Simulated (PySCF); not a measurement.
A PySCF script (with the pyscf-properties extension) for the NMR shieldings of SMILES C=Cc1c[n]([GeH3])nc1[SiH3], C5H10GeN2Si, on a GFN2-xTB geometry:

```python
import basis_set_exchange as bse
import numpy as np
from pyscf import gto, dft
from pyscf.prop import nmr

atoms = """
C    -1.974170   -2.254554   -0.977809
C    -1.817758   -1.068425   -0.402149
C    -0.550789   -0.427809   -0.138645
C     0.733535   -0.866948   -0.392953
N     1.587568    0.087741    0.029408
Ge    3.405843    0.281105    0.197965
N     0.912598    1.127049    0.551147
C    -0.375325    0.848967    0.463434
Si   -1.677508    2.055073    1.064767
H    -2.950654   -2.675522   -1.144839
H    -1.135970   -2.846592   -1.305098
H    -2.682544   -0.498303   -0.085720
H     1.103844   -1.769881   -0.840071
H     3.642074    1.733871    0.014012
H     4.034552   -0.578373   -0.853735
H     3.789859   -0.190661    1.563875
H    -2.538154    2.420552   -0.067247
H    -1.016417    3.233441    1.615753
H    -2.500388    1.398520    2.088713
"""
names = dict.fromkeys(["C", "N", "Ge", "Si", "H"], "pcSseg-1")
basis = {el: gto.basis.parse(bse.get_basis(n, elements=[el], fmt="nwchem")) for el, n in names.items()}
mol = gto.M(atom=atoms, basis=basis, charge=0, verbose=0)
mf = dft.RKS(mol, xc="PBE0")
mf.grids.level = 2
mf.grids.alignment = dft.numint.BLKSIZE   # the property module wants whole blocks of grid points
mf.conv_tol = 1e-9
mf.kernel()

calc = nmr.RKS(mf)   # GIAO
C = mf.mo_coeff
Co = C[:, mf.mo_occ > 0]
resp = mf.gen_response(singlet=True, hermi=2)
def vind(x):   # induced exchange potential for any number of trial vectors
    d = np.einsum("pi,xij,qj->xpq", C, 2 * x.reshape(-1, C.shape[1], Co.shape[1]), Co, optimize=True)
    return np.einsum("xpq,pi,qj->xij", resp(d - d.transpose(0, 2, 1)), C, Co, optimize=True).ravel()
mo1, _ = nmr.rhf.solve_mo1(calc, with_cphf=vind)
sigma = calc.kernel(mo1)
for i, s in enumerate(sigma):   # ppm
    w = np.linalg.eigvalsh((s + s.T) / 2)
    print("%2d %-2s iso %8.1f  s11 %8.1f  s22 %8.1f  s33 %8.1f" % (i, mol.atom_pure_symbol(i), w.mean(), *w))
```

Task: Give the expected output.

Result: 
```
 0 C  iso     70.4  s11    -38.3  s22     84.2  s33    165.3
 1 C  iso     51.1  s11    -68.0  s22     60.9  s33    160.4
 2 C  iso     51.1  s11     -9.1  s22     26.3  s33    136.2
 3 C  iso     52.3  s11    -27.1  s22     44.9  s33    139.1
 4 N  iso     30.9  s11    -88.6  s22     43.6  s33    137.8
 5 Ge iso   1476.1  s11   1370.1  s22   1438.4  s33   1619.7
 6 N  iso   -110.7  s11   -340.9  s22   -131.1  s33    139.9
 7 C  iso     35.7  s11    -40.8  s22     19.2  s33    128.8
 8 Si iso    434.5  s11    409.5  s22    434.0  s33    459.9
 9 H  iso     26.3  s11     24.0  s22     24.7  s33     30.2
10 H  iso     25.8  s11     23.3  s22     23.8  s33     30.3
11 H  iso     24.8  s11     21.5  s22     23.1  s33     29.8
12 H  iso     23.7  s11     20.0  s22     22.7  s33     28.5
13 H  iso     26.5  s11     19.0  s22     22.9  s33     37.6
14 H  iso     26.7  s11     19.4  s22     22.9  s33     37.9
15 H  iso     26.7  s11     20.3  s22     22.0  s33     37.9
16 H  iso     27.2  s11     23.8  s22     25.7  s33     32.1
17 H  iso     27.2  s11     23.2  s22     26.4  s33     32.0
18 H  iso     27.2  s11     23.8  s22     25.7  s33     32.0
```

These numbers come from an equivalent density-fitted implementation of the same equations, which agrees with the script to about 0.01 ppm for H and up to a few tenths of a ppm for heavy atoms, so last digits may differ.

Relativistic effects, spin–orbit coupling among them, are left out; they matter for Ge and for the light atoms bonded to it.

Size and cost of the density-fitted run: 234 basis functions, roughly 2.9 core-minutes.
